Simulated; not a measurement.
Isomers

Structures of C2H6BN, closed shell, relaxed at PBE0-D4/def2-TZVP (vibrations not checked; lower isomers may exist, and structures with a doubtful reference or unclear bonds are left out). Basis: def2-TZVPP; cores frozen in the correlated methods. B3LYP uses VWN-RPA correlation.

**Question.** Rank them by CCSD(T) energy, lowest first, and give each one's height above the lowest. Links in brackets join atoms within 1.22 times the sum of their covalent radii (1.1 for two metals). (To be estimated.)
A.
C₂H₆BN ([NH3][C]1[BH][CH2]1)
```
10
angstrom
B -0.5830 0.0603 -1.3188
C -0.0621 0.4658 -0.1033
C 0.0328 -0.9930 -0.2110
N 0.3354 1.4179 0.9209
H -1.0847 0.1706 -2.3877
H -0.1337 1.2452 1.8171
H 0.9987 -1.4798 -0.4004
H -0.6413 -1.6423 0.3629
H 1.3440 1.3895 1.1089
H 0.0996 2.3645 0.6214
```
B.
C₂H₆BN ([BH3][N][C][CH3])
```
10
angstrom
B -1.0475 1.3025 -1.2295
N -0.2699 0.3377 -0.3222
C 0.3090 -0.3798 0.3525
C 1.0418 -1.2850 1.2040
H -1.7559 0.6044 -1.9210
H -1.6763 2.0204 -0.4835
H -0.2094 1.9019 -1.8663
H 2.0790 -1.3503 0.8704
H 1.0207 -0.9246 2.2340
H 0.5915 -2.2784 1.1646
```
C.
C₂H₆BN ([BH2][C]([CH3])[NH])
```
10
angstrom
B -1.2432 0.7076 -0.3577
C 0.0533 0.0160 0.1387
C 0.6159 -1.2567 -0.3947
N 0.5441 0.5201 1.2093
H -2.2735 0.0984 -0.3804
H -1.2354 1.8790 -0.5960
H -0.1558 -2.0319 -0.4205
H 0.9564 -1.1181 -1.4257
H 1.4535 -1.5902 0.2194
H 0.1061 1.4180 1.4401
```
D.
C₂H₆BN ([BH][N][CH2][CH3])
```
10
angstrom
B -0.6813 1.6848 -1.3544
N -0.0172 0.9004 -0.6710
C 0.7069 -0.0112 0.1161
C -0.1861 -1.0609 0.7590
H -1.3065 2.4324 -2.0048
H 1.4656 -0.5047 -0.5029
H 1.2521 0.5337 0.8961
H 0.4097 -1.7503 1.3618
H -0.9292 -0.5890 1.4047
H -0.7140 -1.6352 -0.0047
```

**Answer.** The calculation gives: D (0.000 eV), B (0.876 eV), C (1.378 eV), A (3.818 eV). Heights count from the lowest.

**Question.** Do PBE-D4, r2SCAN-D4, PBE0-D4, B3LYP-D4, wB97M-V, HF, MP2 give the same order? (A judgement: the text doesn't fix the answer.)

**Answer.** Computed: All do.

No T1 diagnostic of these runs exceeds 0.015.

For scale, one of the runs: CCSD(T)/def2-TZVPP, 208 basis functions, launched by `dft run in.yaml --threads 2 --pin off --events-out ev --progress --plain --max-ram 4352MiB`. Time: 98 s of wall clock on 2 CPU threads of an Arm Neoverse V1; the host was shared. Peak host memory: 2.9 GiB.
